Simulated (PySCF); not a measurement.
The PySCF input:
```python
from pyscf import gto, scf, dft

mol = gto.M(
    atom='''
N    -0.00000000   -0.00000000   -0.56106207
O     0.00000000    0.00000000    0.49092931
''',
    basis='def2-svpd',
    charge=1,
    verbose=4,
    max_memory=1800,
)

mf = dft.RKS(mol)
mf.xc = 'pbe'
mf = mf.density_fit(auxbasis='def2-universal-jkfit')
mf.kernel()
```

Problem. Estimate the number of basis functions that DF-PBE/def2-SVPD (PySCF) returns for this input.

Solution. 43

Problem. Estimate the HOMO energy that DF-PBE/def2-SVPD returns for this input.

Solution. -23.16 eV

Problem. What total energy does DF-PBE/def2-SVPD give?

Solution. -129.3124 Eh
